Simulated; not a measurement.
Values are calculated unless marked as measured or tabulated.
Species: Pu2+. Configuration: [Xe] 4f14 5d10 5f8 6p6 (not the ground configuration).

Level of theory: scalar-relativistic Kohn-Sham, r2SCAN, spin-polarised, spherical densities, finite nucleus; open shells are filled with parallel spins first (spin-orbit coupling, left out, can overturn this in heavy ions); meta-GGA in the generalised Kohn-Sham scheme; Fermi nuclear charge, rms radius 5.8948 fm (a radial shooting solver on a logarithmic mesh with Libxc functionals).

Energy parts (hartree):
total: -29548.6470
kinetic: 35018.9702
electron-nucleus: -75009.6720
Hartree: 10932.9453
exchange-correlation: -490.8905

Orbitals (lengths in bohr, moments of r in powers of bohr; <r^-3> diverges for s and p1/2):
| orbital | occ. | eigenvalue (hartree) | <r^2> | <r^-3> | <r> | <1/r> |
|---|---|---|---|---|---|---|
| 1s down | 1 | -4495.315 | 0.0002464 | - | 0.01322 | 127.4 |
| 1s up | 1 | -4495.315 | 0.0002464 | - | 0.01322 | 127.4 |
| 2s down | 1 | -849.1954 | 0.003668 | - | 0.05548 | 30.08 |
| 2s up | 1 | -849.1948 | 0.003668 | - | 0.05548 | 30.08 |
| 2p down | 3 | -700.5600 | 0.003317 | 52100 | 0.05199 | 24.83 |
| 2p up | 3 | -700.5597 | 0.003317 | 52100 | 0.05199 | 24.83 |
| 3s up | 1 | -216.7401 | 0.02347 | - | 0.1431 | 11.08 |
| 3s down | 1 | -216.7103 | 0.02347 | - | 0.1431 | 11.08 |
| 3p up | 3 | -175.5483 | 0.02538 | 12770 | 0.1478 | 9.606 |
| 3p down | 3 | -175.5172 | 0.02538 | 12770 | 0.1478 | 9.607 |
| 3d up | 5 | -140.7932 | 0.02120 | 1387 | 0.1347 | 8.880 |
| 3d down | 5 | -140.7698 | 0.02120 | 1388 | 0.1347 | 8.881 |
| 4s up | 1 | -56.51067 | 0.1078 | - | 0.3092 | 4.836 |
| 4s down | 1 | -56.49663 | 0.1078 | - | 0.3093 | 4.834 |
| 4p up | 3 | -43.01655 | 0.1263 | 3397 | 0.3336 | 4.240 |
| 4p down | 3 | -43.00760 | 0.1263 | 3394 | 0.3337 | 4.238 |
| 4d up | 5 | -29.74334 | 0.1376 | 338.4 | 0.3459 | 3.827 |
| 4d down | 5 | -29.73242 | 0.1376 | 338.1 | 0.3460 | 3.826 |
| 4f up | 7 | -15.85140 | 0.1355 | 76.12 | 0.3406 | 3.482 |
| 4f down | 7 | -15.82725 | 0.1354 | 76.08 | 0.3405 | 3.481 |
| 5s up | 1 | -13.00381 | 0.4621 | - | 0.6432 | 2.178 |
| 5s down | 1 | -12.91971 | 0.4587 | - | 0.6408 | 2.189 |
| 5p up | 3 | -8.83126 | 0.5889 | 802.9 | 0.7246 | 1.875 |
| 5p down | 3 | -8.70950 | 0.5833 | 815.6 | 0.7211 | 1.887 |
| 5d up | 5 | -4.48276 | 0.8174 | 65.72 | 0.8483 | 1.560 |
| 5d down | 5 | -4.32481 | 0.8095 | 67.05 | 0.8437 | 1.572 |
| 6s up | 0 | -2.38648 | 2.257 | - | 1.421 | 0.9283 |
| 6s down | 0 | -2.22780 | 2.347 | - | 1.448 | 0.9085 |
| 6p up | 3 | -1.38843 | 3.435 | 128.1 | 1.749 | 0.7363 |
| 6p down | 3 | -1.28043 | 3.634 | 116.0 | 1.799 | 0.7112 |
| 5f up | 7 | -0.60398 | 2.323 | 6.486 | 1.371 | 0.9785 |
| 6d up | 0 | -0.50087 | 8.203 | 5.451 | 2.674 | 0.4735 |
| 5f down | 1 | -0.44776 | 2.759 | 6.067 | 1.469 | 0.9386 |
| 6d down | 0 | -0.44648 | 9.143 | 4.681 | 2.814 | 0.4490 |

The highest occupied level is 5f down at -12.184 eV. The configuration is held as typed, so some empty levels lie below it. Summed over all electrons, <r^2> = 57.48 bohr^2, which gives a Langevin (diamagnetic) susceptibility term of -45.5 x 10^-6 cm^3/mol.

Run time: the run behind this took 0.34 s of wall time on one thread (processor not recorded).
